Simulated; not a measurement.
**Nudged elastic band run: FH5O4Sn**

The input (input.yaml):

```yaml
crystal:
  periodic: [false, false, false]
  atoms:
    - { symbol: Sn, position_ang: [0.011252, 0.08308, 0.098633] }
    - { symbol: O, position_ang: [0.014015, 0.036425, 2.122864] }
    - { symbol: H, position_ang: [-0.862668, -0.061298, 2.513377] }
    - { symbol: O, position_ang: [1.812571, -0.322515, -0.562105] }
    - { symbol: H, position_ang: [1.751412, -1.05685, -1.187327] }
    - { symbol: O, position_ang: [-1.042466, 1.55674, -0.651363] }
    - { symbol: H, position_ang: [-1.784869, 1.174276, -1.138735] }
    - { symbol: O, position_ang: [-1.134528, -1.456159, -0.406902] }
    - { symbol: H, position_ang: [-0.887075, -2.268794, 0.050771] }
    - { symbol: F, position_ang: [1.190123, 1.86265, 1.199578] }
    - { symbol: H, position_ang: [0.811834, 1.359746, 1.940909] }
basis:
  gaussian: { orbitals: def2-SVP }
hamiltonian:
  xc: pbe0
neb:
  order_check: false
  images: 7
  f_tol: 0.03
  max_iterations: 60
  final_atoms:
    - { symbol: Sn, position_ang: [0.32270993, -0.01578988, -0.00424688] }
    - { symbol: O, position_ang: [-0.78747926, 0.23876861, 2.11881425] }
    - { symbol: H, position_ang: [-1.36125979, 0.95316703, 1.79095599] }
    - { symbol: O, position_ang: [1.17269788, 0.06885662, -1.77672224] }
    - { symbol: H, position_ang: [1.63851612, -0.75168395, -1.97913857] }
    - { symbol: O, position_ang: [-1.12076752, 1.31974926, -0.21852473] }
    - { symbol: H, position_ang: [-1.1295019, 1.68957053, -1.10999552] }
    - { symbol: O, position_ang: [-0.01677163, -1.92836947, 0.2653625] }
    - { symbol: H, position_ang: [-0.45617896, -2.05101653, 1.11688476] }
    - { symbol: F, position_ang: [1.65837501, 0.70057104, 1.22514141] }
    - { symbol: H, position_ang: [-0.0407389, 0.68347772, 2.55116904] }
  initial_path:
    images:
      - { positions_ang: [[0.011252, 0.08308, 0.098633], [0.014015, 0.036425, 2.122864], [-0.862668, -0.061298, 2.513377], [1.812571, -0.322515, -0.562105], [1.751412, -1.05685, -1.187327], [-1.042466, 1.55674, -0.651363], [-1.784869, 1.174276, -1.138735], [-1.134528, -1.456159, -0.406902], [-0.887075, -2.268794, 0.050771], [1.190123, 1.86265, 1.199578], [0.811834, 1.359746, 1.940909]] }
      - { positions_ang: [[0.00740689, 0.06043354, 0.07439767], [0.01644097, 0.03749771, 2.16990311], [-0.86721353, -0.10495676, 2.55125851], [1.81846862, -0.24597603, -0.58987988], [1.85199143, -1.03510397, -1.08393461], [-1.01676414, 1.56143788, -0.65676541], [-1.81350478, 1.21512377, -1.07377552], [-1.08354437, -1.49775944, -0.45675194], [-1.0089382, -2.21987236, 0.08334924], [1.1769094, 1.8283964, 1.05871768], [0.79834871, 1.30808028, 1.90318115]] }
      - { positions_ang: [[0.00356178, 0.03778707, 0.05016235], [0.01886694, 0.03857042, 2.21694221], [-0.87175907, -0.14861552, 2.58914002], [1.82436623, -0.16943706, -0.61765476], [1.95257087, -1.01335794, -0.98054221], [-0.99106228, 1.56613576, -0.66216782], [-1.84214055, 1.25597153, -1.00881604], [-1.03256074, -1.53935989, -0.50660188], [-1.13080139, -2.17095073, 0.11592749], [1.16369579, 1.7941428, 0.91785736], [0.78486341, 1.25641456, 1.86545329]] }
      - { positions_ang: [[-0.00028333, 0.01514061, 0.02592702], [0.02129291, 0.03964313, 2.26398132], [-0.8763046, -0.19227428, 2.62702153], [1.83026385, -0.09289809, -0.64542964], [2.0531503, -0.99161192, -0.87714982], [-0.96536042, 1.57083364, -0.66757023], [-1.87077633, 1.2968193, -0.94385656], [-0.98157711, -1.58096033, -0.55645182], [-1.25266459, -2.12202909, 0.14850573], [1.15048219, 1.7598892, 0.77699704], [0.77137812, 1.20474884, 1.82772544]] }
      - { positions_ang: [[-0.00412843, -0.00750586, 0.00169169], [0.02371888, 0.04071584, 2.31102042], [-0.88085014, -0.23593304, 2.66490304], [1.83616146, -0.01635912, -0.67320452], [2.15372974, -0.96986589, -0.77375743], [-0.93965856, 1.57553151, -0.67297265], [-1.89941211, 1.33766707, -0.87889708], [-0.93059348, -1.62256077, -0.60630176], [-1.37452778, -2.07310746, 0.18108397], [1.13726858, 1.7256356, 0.63613672], [0.75789283, 1.15308312, 1.78999759]] }
      - { positions_ang: [[0.07758116, -0.00957686, 0.00020705], [-0.17908065, 0.09022903, 2.26296888], [-1.00095255, 0.06134198, 2.44641628], [1.67029557, 0.00494482, -0.94908395], [2.02492633, -0.9153204, -1.07510271], [-0.9849358, 1.51158595, -0.55936067], [-1.70693455, 1.42564294, -0.93667169], [-0.70213801, -1.69901294, -0.3883857], [-1.14494057, -2.06758472, 0.41503417], [1.26754519, 1.46936946, 0.78338789], [0.5582349, 1.03568177, 1.98029045]] }
      - { positions_ang: [[0.15929075, -0.01164787, -0.00127759], [-0.38188019, 0.13974223, 2.21491734], [-1.12105496, 0.358617, 2.22792951], [1.50442967, 0.02624875, -1.22496338], [1.89612293, -0.86077492, -1.376448], [-1.03021304, 1.44764039, -0.44574869], [-1.514457, 1.5136188, -0.9944463], [-0.47368255, -1.77546512, -0.17046963], [-0.91535337, -2.06206199, 0.64898437], [1.3978218, 1.21310332, 0.93063907], [0.35857697, 0.91828042, 2.17058331]] }
      - { positions_ang: [[0.24100034, -0.01371888, -0.00276224], [-0.58467973, 0.18925542, 2.16686579], [-1.24115738, 0.65589201, 2.00944275], [1.33856378, 0.04755269, -1.50084281], [1.76731953, -0.80622943, -1.67779328], [-1.07549028, 1.38369483, -0.33213671], [-1.32197945, 1.60159467, -1.05222091], [-0.24522709, -1.85191729, 0.04744643], [-0.68576616, -2.05653926, 0.88293457], [1.52809841, 0.95683718, 1.07789024], [0.15891904, 0.80087907, 2.36087617]] }
      - { positions_ang: [[0.32270993, -0.01578988, -0.00424688], [-0.78747926, 0.23876861, 2.11881425], [-1.36125979, 0.95316703, 1.79095599], [1.17269788, 0.06885662, -1.77672224], [1.63851612, -0.75168395, -1.97913857], [-1.12076752, 1.31974926, -0.21852473], [-1.1295019, 1.68957053, -1.10999552], [-0.01677163, -1.92836947, 0.2653625], [-0.45617896, -2.05101653, 1.11688476], [1.65837501, 0.70057104, 1.22514141], [-0.0407389, 0.68347772, 2.55116904]] }
```

Command:

```bash
$ dft run input.yaml --threads 4 --pin off --max-ram 5120MiB --backend cpu --events-out ev --progress --plain --runs-dir out
```

Output, in part (warnings, iteration lines, the closing report on the highest movable image, with atoms numbered from 0):

```
NEB end point (image 0): max|allowed force component| = 2.489e-2 eV/Å (the criterion of neb.relax_end_points is 1.000e-2)
NEB end point (image 8): max|allowed force component| = 1.427e-2 eV/Å (the criterion of neb.relax_end_points is 1.000e-2)
NEB iter   1: max|band force component| = 2.186e1 eV/Å  barrier→ = 4.9019 eV  barrier← = 5.6004 eV  Δτ_max = 0.2000 Å  (252 SCF iters)
NEB iter   2: max|band force component| = 3.101e0 eV/Å  barrier→ = 1.0572 eV  barrier← = 1.7557 eV  Δτ_max = 0.2000 Å  (231 SCF iters)
NEB iter   3: max|band force component| = 1.266e0 eV/Å  barrier→ = 0.3888 eV  barrier← = 1.0873 eV  Δτ_max = 0.2000 Å  (220 SCF iters)
NEB iter   4: max|band force component| = 1.027e0 eV/Å  barrier→ = 0.1699 eV  barrier← = 0.8685 eV  Δτ_max = 0.1982 Å  (217 SCF iters)
NEB iter   5: max|band force component| = 1.157e0 eV/Å  barrier→ = 0.1292 eV  barrier← = 0.8277 eV  Δτ_max = 0.1008 Å  (210 SCF iters)
NEB iter   6: max|band force component| = 1.058e0 eV/Å  barrier→ = 0.1128 eV  barrier← = 0.8114 eV  Δτ_max = 0.1004 Å  (215 SCF iters)
NEB iter   7: max|band force component| = 5.248e-1 eV/Å  barrier→ = 0.0828 eV  barrier← = 0.7813 eV  Δτ_max = 0.1264 Å  (216 SCF iters)
NEB iter   8: max|band force component| = 3.077e-1 eV/Å  barrier→ = 0.0756 eV  barrier← = 0.7742 eV  CI = image 3  Δτ_max = 0.1351 Å  (215 SCF iters)
NEB iter   9: max|band force component| = 4.572e-1 eV/Å  barrier→ = 0.0950 eV  barrier← = 0.7936 eV  CI = image 3  Δτ_max = 0.0675 Å  (215 SCF iters)
NEB iter  10: max|band force component| = 2.181e-1 eV/Å  barrier→ = 0.0944 eV  barrier← = 0.7930 eV  CI = image 3  Δτ_max = 0.0571 Å  (217 SCF iters)
NEB iter  11: max|band force component| = 1.433e-1 eV/Å  barrier→ = 0.0918 eV  barrier← = 0.7904 eV  CI = image 3  Δτ_max = 0.1109 Å  (218 SCF iters)
NEB iter  12: max|band force component| = 1.364e-1 eV/Å  barrier→ = 0.0873 eV  barrier← = 0.7859 eV  CI = image 3  Δτ_max = 0.1318 Å  (216 SCF iters)
NEB iter  13: max|band force component| = 1.795e-1 eV/Å  barrier→ = 0.0799 eV  barrier← = 0.7784 eV  CI = image 3  Δτ_max = 0.0672 Å  (215 SCF iters)
NEB iter  14: max|band force component| = 1.144e-1 eV/Å  barrier→ = 0.0742 eV  barrier← = 0.7728 eV  CI = image 3  Δτ_max = 0.0667 Å  (215 SCF iters)
NEB iter  15: max|band force component| = 5.713e-2 eV/Å  barrier→ = 0.0697 eV  barrier← = 0.7682 eV  CI = image 3  Δτ_max = 0.1333 Å  (218 SCF iters)
NEB iter  16: max|band force component| = 8.202e-2 eV/Å  barrier→ = 0.0641 eV  barrier← = 0.7627 eV  CI = image 3  Δτ_max = 0.0671 Å  (217 SCF iters)
NEB iter  17: max|band force component| = 9.893e-2 eV/Å  barrier→ = 0.0601 eV  barrier← = 0.7587 eV  CI = image 3  Δτ_max = 0.0337 Å  (219 SCF iters)
NEB iter  18: max|band force component| = 7.597e-2 eV/Å  barrier→ = 0.0584 eV  barrier← = 0.7569 eV  CI = image 3  Δτ_max = 0.0337 Å  (222 SCF iters)
NEB iter  19: max|band force component| = 5.757e-2 eV/Å  barrier→ = 0.0568 eV  barrier← = 0.7553 eV  CI = image 3  Δτ_max = 0.0675 Å  (213 SCF iters)
NEB iter  20: max|band force component| = 8.480e-2 eV/Å  barrier→ = 0.0543 eV  barrier← = 0.7528 eV  CI = image 3  Δτ_max = 0.0338 Å  (218 SCF iters)
NEB iter  21: max|band force component| = 1.110e-1 eV/Å  barrier→ = 0.0533 eV  barrier← = 0.7519 eV  CI = image 3  Δτ_max = 0.0169 Å  (212 SCF iters)
NEB iter  22: max|band force component| = 4.298e-2 eV/Å  barrier→ = 0.0529 eV  barrier← = 0.7515 eV  CI = image 3  Δτ_max = 0.0340 Å  (218 SCF iters)
NEB iter  23: max|band force component| = 4.029e-2 eV/Å  barrier→ = 0.0524 eV  barrier← = 0.7509 eV  CI = image 3  Δτ_max = 0.0340 Å  (222 SCF iters)
NEB iter  24: max|band force component| = 5.905e-2 eV/Å  barrier→ = 0.0522 eV  barrier← = 0.7507 eV  CI = image 3  Δτ_max = 0.0169 Å  (211 SCF iters)
NEB iter  25: max|band force component| = 2.181e-2 eV/Å  barrier→ = 0.0521 eV  barrier← = 0.7507 eV  CI = image 3  Δτ_max = 0.0000 Å  (403 SCF iters)
Total energy: -16799.48721945 eV, -617.3697682135 hartree
Atom 0 at     0.084289     0.173335     0.047316 Å, force    -0.003669     0.008888     0.007688 eV/Å
Atom 1 at     0.012292     0.017413     2.144649 Å, force     0.005976     0.006246    -0.004633 eV/Å
Atom 2 at    -0.866754     0.077299     2.539156 Å, force     0.001024    -0.002625    -0.000425 eV/Å
Atom 3 at     1.862389    -0.297916    -0.631585 Å, force     0.002783     0.003158     0.001605 eV/Å
Atom 4 at     1.773854    -1.072803    -1.202221 Å, force    -0.002408    -0.000730     0.000485 eV/Å
Atom 5 at    -1.058141     1.586176    -0.686147 Å, force    -0.000560     0.001577    -0.001258 eV/Å
Atom 6 at    -1.794912     1.161594    -1.146661 Å, force     0.000283    -0.001372     0.000164 eV/Å
Atom 7 at    -1.056861    -1.392072    -0.394048 Å, force     0.000780    -0.003469    -0.000556 eV/Å
Atom 8 at    -0.813631    -2.179950     0.106400 Å, force    -0.000079     0.000293     0.001287 eV/Å
Atom 9 at     1.095476     1.745096     1.213646 Å, force     0.000811    -0.018437     0.010342 eV/Å
Atom 10 at     0.641600     1.089128     1.989194 Å, force    -0.004940     0.006471    -0.014701 eV/Å
Dipole moment:    -0.464985    -0.598349     0.206371 e Å
```

The run converged. A vibrational analysis at the climbing image gives one clearly imaginary mode, 411i cm⁻¹: a first-order saddle point. The orbitals stay closed-shell, which can raise the energy where a bond breaks towards radicals; this wasn't checked here.

Final band (atoms are numbered from 1 in the order of the input):

| image | path coordinate (Å) | energy (eV) | F10–H11 (Å) | O2–H11 (Å) |
| --- | --- | --- | --- | --- |
| 0 | 0.00 | 0.000 | 0.97 | 1.56 |
| 1 | 0.16 | 0.005 | 0.99 | 1.49 |
| 2 | 0.32 | 0.029 | 1.03 | 1.38 |
| 3 | 0.48 | 0.052 | 1.11 | 1.25 |
| 4 | 1.34 | -0.262 | 1.80 | 0.98 |
| 5 | 2.21 | -0.283 | 1.79 | 0.98 |
| 6 | 3.08 | -0.421 | 1.83 | 0.98 |
| 7 | 3.95 | -0.602 | 1.93 | 0.97 |
| 8 | 4.82 | -0.699 | 2.16 | 0.97 |

The run took 6 min on 4 threads of Arm Neoverse V2 (shared host), peak memory 0.32 GiB.
